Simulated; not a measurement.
Hf3+, 69 electrons, occupied as [Xe] 4f14 6p1 (not the ground configuration).

Method: scalar-relativistic Kohn-Sham, LDA (Slater exchange, Perdew-Zunger correlation), spin-polarised, spherical densities, finite nucleus; open shells are filled with parallel spins first (spin-orbit coupling, left out, can overturn this in heavy ions); Fermi nuclear charge, rms radius 5.347 fm; computed with a radial shooting solver on a logarithmic mesh with Libxc functionals.

Energy parts (hartree):
total: -15065.2018
kinetic: 16497.2151
electron-nucleus: -37088.0868
Hartree: 5823.2692
exchange-correlation: -297.5993

Orbitals (lengths in bohr, moments of r in powers of bohr):
[
 {"orbital": "1s up", "occ.": "1", "eigenvalue (hartree)": "-2397.581", "<r^4>": "6.639e-07"},
 {"orbital": "1s down", "occ.": "1", "eigenvalue (hartree)": "-2397.581", "<r^4>": "6.639e-07"},
 {"orbital": "2s up", "occ.": "1", "eigenvalue (hartree)": "-411.0869", "<r^4>": "0.0001009"},
 {"orbital": "2s down", "occ.": "1", "eigenvalue (hartree)": "-411.0866", "<r^4>": "0.0001009"},
 {"orbital": "2p up", "occ.": "3", "eigenvalue (hartree)": "-361.3476", "<r^4>": "0.00007823"},
 {"orbital": "2p down", "occ.": "3", "eigenvalue (hartree)": "-361.3472", "<r^4>": "0.00007823"},
 {"orbital": "3s up", "occ.": "1", "eigenvalue (hartree)": "-94.55727", "<r^4>": "0.003745"},
 {"orbital": "3s down", "occ.": "1", "eigenvalue (hartree)": "-94.55696", "<r^4>": "0.003745"},
 {"orbital": "3p up", "occ.": "3", "eigenvalue (hartree)": "-79.69120", "<r^4>": "0.003996"},
 {"orbital": "3p down", "occ.": "3", "eigenvalue (hartree)": "-79.69085", "<r^4>": "0.003996"},
 {"orbital": "3d up", "occ.": "5", "eigenvalue (hartree)": "-62.03514", "<r^4>": "0.003097"},
 {"orbital": "3d down", "occ.": "5", "eigenvalue (hartree)": "-62.03479", "<r^4>": "0.003097"},
 {"orbital": "4s up", "occ.": "1", "eigenvalue (hartree)": "-19.96790", "<r^4>": "0.08948"},
 {"orbital": "4s down", "occ.": "1", "eigenvalue (hartree)": "-19.96735", "<r^4>": "0.08948"},
 {"orbital": "4p up", "occ.": "3", "eigenvalue (hartree)": "-15.08697", "<r^4>": "0.1193"},
 {"orbital": "4p down", "occ.": "3", "eigenvalue (hartree)": "-15.08635", "<r^4>": "0.1193"},
 {"orbital": "4d up", "occ.": "5", "eigenvalue (hartree)": "-8.77106", "<r^4>": "0.1804"},
 {"orbital": "4d down", "occ.": "5", "eigenvalue (hartree)": "-8.77030", "<r^4>": "0.1804"},
 {"orbital": "5s up", "occ.": "1", "eigenvalue (hartree)": "-3.64341", "<r^4>": "2.981"},
 {"orbital": "5s down", "occ.": "1", "eigenvalue (hartree)": "-3.64047", "<r^4>": "2.969"},
 {"orbital": "5p up", "occ.": "3", "eigenvalue (hartree)": "-2.46691", "<r^4>": "5.770"},
 {"orbital": "5p down", "occ.": "3", "eigenvalue (hartree)": "-2.46269", "<r^4>": "5.687"},
 {"orbital": "4f up", "occ.": "7", "eigenvalue (hartree)": "-1.80726", "<r^4>": "0.8497"},
 {"orbital": "4f down", "occ.": "7", "eigenvalue (hartree)": "-1.80591", "<r^4>": "0.8389"},
 {"orbital": "6p up", "occ.": "1", "eigenvalue (hartree)": "-0.80211", "<r^4>": "189.6"},
 {"orbital": "6p down", "occ.": "0", "eigenvalue (hartree)": "-0.75921", "<r^4>": "196.2"}
]

The highest occupied level is 6p up at -21.827 eV. Summed over all electrons, <r^2> = 40.57 bohr^2, which gives a Langevin (diamagnetic) susceptibility term of -32.1 x 10^-6 cm^3/mol. The electron density at the nucleus is 1.277e+06 e/bohr^3 (large components only). The density falls to 0.001 e/bohr^3 at r = 4.18 bohr. The spin density at the nucleus is -0.4644 e/bohr^3 (1s -0.1318, 2s 0.0294, 3s 0.0408, 4s -0.0150, 5s -0.3878).

The calculation behind this took 0.35 s (wall time) on one thread (processor not recorded).
